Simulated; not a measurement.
Reactions of `C[Si](F)(F)[SiH3]`.

Calculated with an electronic-structure code (gas phase, PBE0-D4/def2-TZVP geometries, no zero-point term in ΔE). CCSD(T)/CBS is the MP2 limit (def2-TZVPP, def2-QZVPP) plus CCSD(T) − MP2 in def2-TZVPP, frozen cores. This one scheme is used for every species. No spin–orbit coupling; open shells (•) take unrestricted orbitals. For Br outer-core shells are correlated without core-valence functions, which leaves a few kJ/mol of doubt a bond. Scalar relativity is left out up to krypton. Each species was taken in one conformer, which may not be the lowest. Close contacts that the SMILES don't draw, and that count in the energies: Br···B 2.66 Å in `B[SiH](F)Br`.

```tsv
reaction	CCSD/CBS(def2) (kJ/mol)
`C[Si](F)(F)[SiH3]` + `N=C1C[SiH2]1` → `C[SiH](F)F` + `[SiH3]/N=C1\C[SiH2]1`	-47
`C[Si](F)(F)[SiH3]` + `NC=O` → `O=CN[SiH3]` + `C[SiH](F)F`	-66
`C[Si](F)(F)[SiH3]` + HCl → `F[Si](F)([SiH3])Cl` + CH₄	-102
`C[Si](F)(F)[SiH3]` + HCl → `C[Si](F)(F)Cl` + SiH₄	-122
`C[Si](F)(F)[SiH3]` + H₂O → `C[Si](O)(F)F` + SiH₄	-138
`C[Si](F)(F)[SiH3]` + `B[NH][AlH2]` → `B[Si](F)(F)[SiH3]` + `C[NH][AlH2]`	256
`C[Si](F)(F)[SiH3]` → `C[Si](F)F`• + `[SiH3]`•	339
`C[Si](F)(F)[SiH3]` + H₂S → `C[Si](F)([SiH3])S` + H–F	85
`C[Si](F)(F)[SiH3]` + `[SiH]Cl` → `F[SiH](F)[SiH3]` + `C[Si]Cl`	4
`C[Si](F)(F)[SiH3]` + `B[SiH](F)Br` → `B[Si](C)(F)[SiH3]` + `F[SiH](F)Br`	0
```

(1) Give the CCSD(T)/CBS values in the same order. (Best estimate.)

Largest T1 diagnostic: 0.016, for `NC=O`.

Results:

(1) The program gave: -46, -65, -102, -120, -135, 258, 345, 80, 3, 3 kJ/mol.

Wall times of runs on species here (2 to 13 atoms): PBE0-D4/def2-TZVPP single point (27 runs), 0.15 to 4.6 s each; PBE0-D4/def2-TZVP relaxation (27 runs), 0.6 to 49 s each; MP2/def2-QZVPP single point (18 runs), 8.5 to 28 s each; PBE0-D4/def2-TZVP vibrational analysis (24 runs), 0.8 s to 2.3 min each. They ran on 2 to 4 threads of various AMD EPYC, Arm Neoverse and Intel Xeon processors (where recorded). Some hosts were shared, and the program was a development build.
